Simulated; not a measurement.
Trend from Rf2+ to Hs2+: ionisation energy by Delta-SCF between NIST ground configurations, and size. Method: Dirac Kohn-Sham, LDA (Slater exchange, Perdew-Wang correlation), spin-unpolarised, spherical densities, point nucleus; open shells fill j = l - 1/2 first; computed with a radial shooting solver on a logarithmic mesh with Libxc functionals.

| species | configuration | configuration of the ion | IE (eV) | NIST (eV) | kind | -e(HOMO) (eV) | outermost | <r> outermost (bohr) | r at 0.001 e/bohr^3 (bohr) |
|---|---|---|---|---|---|---|---|---|---|
| Rf2+ | [Rn] 5f14 7s2 | [Rn] 5f14 7s1 | 24.522 | 23.84 | theory | 20.678 (7s1/2) | 7s1/2 | 2.81 | 4.24 |
| Db2+ | [Rn] 5f14 6d2 7s1 | [Rn] 5f14 6d2 | 24.751 | 23 | theory | 19.610 (6d3/2) | 7s1/2 | 2.75 | 4.08 |
| Sg2+ | [Rn] 5f14 6d3 7s1 | [Rn] 5f14 6d3 | 25.917 | 25.8 | semi-emp. | 21.085 (6d3/2) | 7s1/2 | 2.66 | 4.05 |
| Bh2+ | [Rn] 5f14 6d4 7s1 | [Rn] 5f14 6d4 | 27.033 | 26.7 | semi-emp. | 22.530 (6d3/2) | 7s1/2 | 2.58 | 4.01 |
| Hs2+ | [Rn] 5f14 6d5 7s1 | [Rn] 5f14 6d4 7s1 | 27.282 | 29.3 | semi-emp. | 21.962 (6d5/2) | 7s1/2 | 2.50 | 3.97 |

Reference values: NIST Atomic Spectra Database (exp. = measured, semi-emp. = semi-empirical, theory = theoretical value adopted there). Spin polarisation and multiplet splitting are left out, so open shells lie too high by an amount that depends on their filling.

Beside tabulated values, note that spin-unpolarised runs miss the spin-polarisation part of the exchange energy of open shells.

Timing: 10 timed runs behind this needed 0.24 to 0.26 s of wall time each (median 0.25 s), on one thread (processor not recorded).
